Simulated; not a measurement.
Reactions of CH9AlSSi2 (`[SiH3][CH2][AlH][S][SiH3]`).

Calculated with an electronic-structure code (gas phase, PBE0-D4/def2-TZVP geometries, no zero-point term in ΔE). CCSD(T)/CBS adds triple-zeta CCSD(T) − MP2 to the extrapolated MP2 energy (def2 sets, frozen cores). This one scheme is used for every species, atoms too. DFT in def2-TZVPP. Open shells (•) are unrestricted, without spin–orbit coupling. Spin–orbit coupling would lower the free atoms: a little for Al, C, S, Si. Bonds to Mg, Se are less sure, by a few kJ/mol each and by 10 to 20 or more in all where they break to atoms, as the def2 sets lack core-valence functions. Scalar relativity is left out up to krypton. Each species was taken in one conformer, which may not be the lowest.

```tsv
reaction	CCSD(T)/CBS(def2) (kJ/mol)
`[SiH3][CH2][AlH][S][SiH3]` + H₂ → `[CH3][AlH][S][SiH3]` + SiH₄	?
`[SiH3][CH2][AlH][S][SiH3]` + H₂Se → `[SiH3]C[SeH]` + `[AlH2][S][SiH3]`	65
`[SiH3][CH2][AlH][S][SiH3]` + `C=CS` → `C=CS[SiH3]` + `[CH3][AlH][S][SiH3]`	-44
`[SiH3][CH2][AlH][S][SiH3]` → Al• + C• + 9 H• + S• + 2 Si•	4428
`[SiH3][CH2][AlH][S][SiH3]` → `[CH3][AlH][S][SiH3]` + `[SiH2]`	247
`[SiH3][CH2][AlH][S][SiH3]` + H₂ → `[AlH2][S][SiH3]` + `C[SiH3]`	-2
`[SiH3][CH2][AlH][S][SiH3]` + `NC([SiH3])S` → `NC([SiH3])S[SiH3]` + `[CH3][AlH][S][SiH3]`	-48
`[SiH3][CH2][AlH][S][SiH3]` + `[OH][Mg][OH]` → `[OH][Mg][O][SiH3]` + `[CH3][AlH][S][SiH3]`	-113
`[SiH3][CH2][AlH][S][SiH3]` + NH₃ → `[NH2][AlH][CH2][SiH3]` + `[SiH3]S`	?
`[SiH3][CH2][AlH][S][SiH3]` + `F[SiH2][SiH3]` → `[AlH2][S][SiH3]` + `F[SiH]([SiH3])C[SiH3]`	?
```

Problem. Fill in the missing values. (Estimate.)

Solution. The calculation gave: `[SiH3][CH2][AlH][S][SiH3]` + H₂ → `[CH3][AlH][S][SiH3]` + SiH₄: -9.4 kJ/mol; `[SiH3][CH2][AlH][S][SiH3]` + NH₃ → `[NH2][AlH][CH2][SiH3]` + `[SiH3]S`: +33.1 kJ/mol; `[SiH3][CH2][AlH][S][SiH3]` + `F[SiH2][SiH3]` → `[AlH2][S][SiH3]` + `F[SiH]([SiH3])C[SiH3]`: +3.2 kJ/mol.

Largest T1 diagnostic: 0.018, for Al•.

Wall times of runs on species here (2 to 14 atoms): PBE0-D4/def2-TZVPP single point (20 runs), 0.05 to 7.5 s each on 2 to 4 threads, plus one NVIDIA H100 GPU for 2 of the runs; PBE0-D4/def2-TZVP vibrational analysis (16 runs), 0.15 s to 5.4 min each on 2 to 4 threads. They ran on various AMD EPYC, Arm Neoverse and Intel Xeon processors (where recorded). Some hosts and some GPUs were shared, and the program was a development build.
